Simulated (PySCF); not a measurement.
# How methods differ on the ionisation energy of No⁶⁹⁺

No⁶⁹⁺ [Ar] 3d10 4s2 4p3 [4p1/2^2 4p3/2^1, M_J = 3/2] → No⁷⁰⁺ [Ar] 3d10 4s2 4p2 [4p1/2^2, M_J = 0], as a difference of total energies. All numbers are calculated (PySCF 2.14, the two-component X2C-1e Hamiltonian, in an uncontracted even-tempered set (15 s from 14 bohr⁻², ratio 2.8; 14 p from 18 bohr⁻², ratio 2.8; 8 d from 32 bohr⁻², ratio 2.8; 4 f from 75 bohr⁻², ratio 3)). Correlated levels: [Ne] frozen; the 66 highest virtual spinors dropped. "Screened" scales the spin-orbit matrix elements by Boettger's factors to mimic the two-electron term; Breit and QED terms are absent.

| method | ionisation energy (eV) |
| --- | --- |
| GHF (spin-free) | 5255.3 |
| GMP2 (spin-free) | 5256.2 |
| GHF (screened spin-orbit) | 5101.8 |
| GMP2 (screened spin-orbit) | 5102.7 |

Breit and QED terms and the two-electron picture change are absent.

The spin-free rows relax to the high-spin LS determinant and lack the spin-orbit shift.

The labels give the starting determinants; with spin-orbit coupling the two ends relaxed to ⟨J²⟩ = 3.75, ⟨L²⟩ = 2.84, ⟨S²⟩ = 1.65 and ⟨J²⟩ = 0.00, ⟨L²⟩ = 1.50, ⟨S²⟩ = 1.50.

For comparison: 5110 ± 50 eV (theoretical estimate listed by NIST; NIST Atomic Spectra Database, ionization energies).
